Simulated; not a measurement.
`CN(C)BO` → `BO` + `C=NC`  (β-hydride elimination)

Program: an electronic-structure code. Geometries: PBE0-D4/def2-TZVP. ΔE: electronic, gas phase. CCSD(T)/CBS adds triple-zeta CCSD(T) − MP2 to the extrapolated MP2 energy (def2 sets, frozen cores). This one scheme is used for every species. Functionals use def2-TZVPP. B3LYP here is the variant with VWN-RPA as its local correlation; programs differ in this. Each species was taken in one conformer, which may not be the lowest.

```
           level  ΔE (kJ/mol)  difference from CCSD(T)/CBS
          PBE-D4        242.8                          2.6
       revPBE-D4        234.8                         -5.4
       r2SCAN-D4        249.3                          9.1
    CAM-B3LYP-D4        246.4                          6.2
           B3LYP        219.6                        -20.6
         r2SCANh        250.9                         10.7
CCSD(T)/def2-SVP        239.5                         -0.7
   HF/def2-QZVPP        211.3                        -28.9
  MP2/def2-QZVPP        250.3                         10.1
    HF/CBS(def2)        211.2                        -29.0
     CCSD(T)/CBS        240.2                            0
```

What do rigid-rotor, harmonic-oscillator terms from PBE0-D4/def2-TZVP frequencies (298.15 K, 1 bar) make of the CCSD(T)/CBS value? (An estimate is asked.)

Computed: ΔZPE = -20.4 kJ/mol, ΔH = +223.4 kJ/mol, ΔS = 168 J/(mol·K), ΔG = +173.2 kJ/mol.

Largest T1 diagnostic among the species: 0.014.

From BLYP to BHLYP (50 % exact exchange), in def2-TZVPP and without D4, ΔE moves by +37.2 kJ/mol. The D4 term adds +14.2 kJ/mol with B3LYP and +7.8 kJ/mol with PBE0; it sums over pairs of atoms, weighted by their polarisabilities, and B3LYP, whose exchange is more repulsive, gets the larger term. In def2-TZVPP, CCSD(T) changes the Hartree–Fock value by +24.0 kJ/mol (the triples alone add −0.0 kJ/mol) and MP2 changes it by +36.2 kJ/mol.

CCSD(T)/CBS has its own doubt, a few kJ/mol and more with outer-core shells, so smaller differences from it don't rank the levels.

Wall-clock times of runs on species here (5 to 13 atoms): revPBE-D4/def2-TZVPP single point (3 runs), 0.55 to 1.9 s each; PBE-D4/def2-TZVPP single point (3 runs), 0.75 to 2.2 s each; CAM-B3LYP-D4/def2-TZVPP single point (3 runs), 0.75 to 2.8 s each; PBE0-D4/def2-TZVP relaxation (3 runs), 3.9 to 23 s each; CCSD(T)/def2-TZVPP single point (3 runs), 2.5 s to 3.1 min each; PBE0-D4/def2-TZVP vibrational analysis (3 runs), 13 s to 2.4 min each. They ran on 2 to 4 threads of Arm Neoverse V2 (where recorded). Some hosts were shared, and the program was a development build.
